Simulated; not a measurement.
Species: Cf II. Configuration: [Rn] 5f9.5 6d0.5 7s1 (fractional occupations, a model configuration). All-electron calculation, Dirac Kohn-Sham, PBE, spin-unpolarised, spherical densities, finite nucleus; open shells fill j = l - 1/2 first; Fermi nuclear charge, rms radius 5.84 fm (estimated from 0.836 A^(1/3) + 0.57 fm). Program: a radial shooting solver on a logarithmic mesh with Libxc functionals.

Unscreened Slater integrals over Kohn-Sham orbitals (cm^-1). Large and small components are both included. Empty in this configuration: 6d5/2.

F0(6d3/2,6d3/2): 71004
F2(6d3/2,6d3/2): 36249
F0(6d3/2,7s1/2): 61357
G2(6d3/2,7s1/2): 24441
F0(6d3/2,5f7/2): 90101
F2(6d3/2,5f7/2): 27400
G3(6d3/2,5f7/2): 11955
G5(6d3/2,5f7/2): 8832.0
F0(6d3/2,5f5/2): 90525
F2(6d3/2,5f5/2): 26639
G1(6d3/2,5f5/2): 15232
G3(6d3/2,5f5/2): 11060
F0(6d3/2,6d5/2): 68593
F2(6d3/2,6d5/2): 34877
G2(6d3/2,6d5/2): 34780
G4(6d3/2,6d5/2): 22614
F0(7s1/2,7s1/2): 56104
F0(7s1/2,5f7/2): 70885
G3(7s1/2,5f7/2): 4261.7
F0(7s1/2,5f5/2): 71101
G3(7s1/2,5f5/2): 3931.3
F0(7s1/2,6d5/2): 59966
G2(7s1/2,6d5/2): 25753
F0(5f7/2,5f7/2): 168710
F2(5f7/2,5f7/2): 82294
F4(5f7/2,5f7/2): 53308
F6(5f7/2,5f7/2): 38997
F0(5f7/2,5f5/2): 171570
F2(5f7/2,5f5/2): 83839
F4(5f7/2,5f5/2): 54366
G2(5f7/2,5f5/2): 83709
G4(5f7/2,5f5/2): 54299
G6(5f7/2,5f5/2): 39747
F0(5f7/2,6d5/2): 85008
F2(5f7/2,6d5/2): 24219
F4(5f7/2,6d5/2): 12266
G1(5f7/2,6d5/2): 13807
G3(5f7/2,6d5/2): 9966.9
G5(5f7/2,6d5/2): 7392.4
F0(5f5/2,5f5/2): 174550
F2(5f5/2,5f5/2): 85532
F4(5f5/2,5f5/2): 55542
F0(5f5/2,6d5/2): 85364
F2(5f5/2,6d5/2): 23483
F4(5f5/2,6d5/2): 11686
G1(5f5/2,6d5/2): 12420
G3(5f5/2,6d5/2): 9161.8
G5(5f5/2,6d5/2): 6846.6
F0(6d5/2,6d5/2): 66429
F2(6d5/2,6d5/2): 33831
F4(6d5/2,6d5/2): 21971

Timing: the run behind this needed 0.3 s of wall time on one thread (processor not recorded).
